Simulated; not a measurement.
Input for the program:
Input:
```yaml
crystal:
  periodic: [false, false, false]
  atoms:
    - {symbol: As, position_ang: [0.00400000, -0.00260000, 0.65880000]}
    - {symbol: H, position_ang: [-0.72090000, -0.97200000, -0.22550000]}
    - {symbol: H, position_ang: [-0.48990000, 1.11570000, -0.20830000]}
    - {symbol: H, position_ang: [1.20680000, -0.14110000, -0.22500000]}
basis:
  gaussian:
    orbitals: def2-TZVP
hamiltonian:
  xc: b3lyp
total_charge: 1
magnetization: {spin_polarized: false, initial_magnetization: 1}
```

### Question
What total energy does B3LYP/def2-TZVP give?

### Answer
-2237.3142 Eh

### Question
Give the number of basis functions at the level B3LYP/def2-TZVP.

### Answer
66
